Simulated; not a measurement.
Pu, 94 electrons, occupied as [Hg] 5f6 6p5.75 7s2 6f0.25 (fractional occupations, a model configuration). Method: scalar-relativistic Kohn-Sham, LDA (Slater exchange, Perdew-Wang correlation), spin-polarised, spherical densities, finite nucleus; open shells are filled with parallel spins first (spin-orbit coupling, left out, can overturn this in heavy ions); Fermi nuclear charge, rms radius 5.8948 fm; computed with a radial shooting solver on a logarithmic mesh with Libxc functionals.

Unscreened Slater integrals over Kohn-Sham orbitals (hartree). They are taken over the spin-up orbitals.

integral,value
"F0(6f,6f)",0.023469
"F2(6f,6f)",0.015331
"F4(6f,6f)",0.011071
"F6(6f,6f)",0.0085435
"F0(6f,5f)",0.027070
"F2(6f,5f)",5.9137e-05
"F4(6f,5f)",5.4507e-07
"F6(6f,5f)",5.8360e-08
"G0(6f,5f)",8.0103e-08
"G2(6f,5f)",6.6762e-08
"G4(6f,5f)",4.6551e-08
"G6(6f,5f)",3.4752e-08
"F0(6f,7s)",0.027070
"G3(6f,7s)",5.9565e-07
"F0(6f,6p)",0.027070
"F2(6f,6p)",8.4616e-05
"G2(6f,6p)",2.3937e-08
"G4(6f,6p)",2.0665e-08
"F0(5f,5f)",0.66470
"F2(5f,5f)",0.32201
"F4(5f,5f)",0.20743
"F6(5f,5f)",0.15127
"F0(5f,7s)",0.29396
"G3(5f,7s)",0.020434
"F0(5f,6p)",0.56118
"F2(5f,6p)",0.25534
"G2(5f,6p)",0.18255
"G4(5f,6p)",0.13183
"F0(7s,7s)",0.23333
"F0(7s,6p)",0.28742
"G1(7s,6p)",0.027955
"F0(6p,6p)",0.51168
"F2(6p,6p)",0.27869

Derived for the open shells (J is the average intra-shell exchange parameter used in DFT+U). 5f: F4/F2 = 0.644, F6/F2 = 0.470, J = (286 F2 + 195 F4 + 250 F6)/6435 = 0.02647 hartree. 6p: J = F2/5 = 0.05574 hartree. 6f: F4/F2 = 0.722, F6/F2 = 0.557, J = (286 F2 + 195 F4 + 250 F6)/6435 = 0.001349 hartree.

Time and hardware: the run behind this took 0.42 s (wall time) on one thread (processor not recorded).
